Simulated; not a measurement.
`C=[CH][Ge]([F])([F])[F]` + H₂ → `[F][GeH]([F])[F]` + `C=C` at 500 K and 1 bar (hydrogenolysis of a Ge–C bond).

Gas-phase electronic energies from the program, PBE0-D4/def2-TZVP geometries. CCSD(T)/CBS adds triple-zeta CCSD(T) − MP2 to the extrapolated MP2 energy (def2 sets, frozen cores). This one scheme is used for every species. For Ge outer-core shells are correlated without core-valence functions, which leaves a few kJ/mol of doubt a bond. Scalar relativity is left out up to krypton. One conformer a species, not always the lowest.

```
                  species  CCSD(T)/CBS energy (Eh)  H − E (kJ/mol)  S (J/(mol·K))
`C=[CH][Ge]([F])([F])[F]`              -2453.50292           178.7          428.5
                       H₂                 -1.17544            41.0          145.5
       `[F][GeH]([F])[F]`              -2376.20168            71.3          335.7
                    `C=C`                -78.48111           155.1          245.3
```

H − E and S are ideal-gas, rigid-rotor, harmonic terms from PBE0-D4/def2-TZVP, for one conformer and one mirror image of each species. For small species the MP2-based limit differs from directly extrapolated CCSD(T) by up to some mEh (0.8 for H₂); such offsets cancel only in part. 1 Eh = 2625.50 kJ/mol, R = 8.31446 J/(mol·K).

Task: By hand: ΔE, ΔH, ΔS and ΔG.

Result: ΔE = (-2376.20168) + (-78.48111) − (-2453.50292) − (-1.17544) = -0.00443 Eh = -11.6 kJ/mol. Δ(H − E) = 71.3 + 155.1 − 178.7 − 41.0 = 6.7, so ΔH = -4.9 kJ/mol. ΔS = 335.7 + 245.3 − 428.5 − 145.5 = 7.0 J/(mol·K). ΔG = -4.9 − 500 × (7.0)/1000 = -8.4 kJ/mol.

Task: By hand: the equilibrium constant, and the temperature at which ΔG would vanish if ΔH and ΔS stayed fixed.

Result: log₁₀ K = −ΔG/(RT ln 10) = 0.9. ΔH and −TΔS have one sign here, so there is no such temperature. One of them is within its doubt of zero, so this could turn.

TΔS isn't small against ΔH here. A doubt of 5 kJ/mol in ΔE shifts log₁₀ K by 0.5 here. Other conformers and mirror images would add mixing entropy, several J/(mol·K) or more a flexible species. These are equilibria of isolated gas molecules and say nothing of rates. Largest T1 diagnostic: 0.013 (customary marks: 0.02 for closed shells, 0.045 for open ones).

Wall times of runs on species here (2 to 9 atoms): PBE0-D4/def2-TZVP relaxation (4 runs), 0.15 to 22 s each; PBE0-D4/def2-TZVP vibrational analysis (4 runs), 0.15 s to 2.1 min each. They ran on 2 to 4 threads of AMD EPYC 7R13 or Intel Xeon Platinum 8488C (where recorded). Some hosts were shared, and the program was a development build.
